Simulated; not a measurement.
Coupled-cluster diagnostics for TeOCl2 (TeCl₂O).

Geometry of the singlet (PBE-D4/def2-SVP):

```xyz
4

Te   -0.3459    0.6234   -0.2235
O     0.5833    1.2478    1.2217
Cl    1.2914   -0.5396   -1.5767
Cl   -1.5287   -1.3316    0.5786
```

In the def2 sets Te takes a core potential; there is no spin–orbit coupling. Correlated methods freeze 15 core orbitals; core or outer-core shells of Te are correlated, in sets that lack core-valence functions.

Question: Estimate the CCSD(T) correlation energy, the shares of MP2 and (T), T1 and the reference's ⟨S²⟩ for: charge 0, singlet, own geometry in def2-TZVPP; and the rough time on 4 threads of Arm Neoverse V1 on a shared host.

Answer: 
```
                          state       basis  correlation (eV)  MP2 share (%)  (T) share (%)     T1  ⟨S²⟩ (pure)  wall time           remarks
charge 0, singlet, own geometry  def2-TZVPP           -31.059           96.6            4.3  0.024  0.00 (0.00)       40 s  large T1 (0.024)
```
Customary marks for T1 are 0.02 (closed shells), 0.045 (open shells) and about 0.05 (3d metals). T1 exceeds 0.02 in 1 of 1 rows and 0.045 in 0; the higher it lies, the less the single-reference result can be trusted.
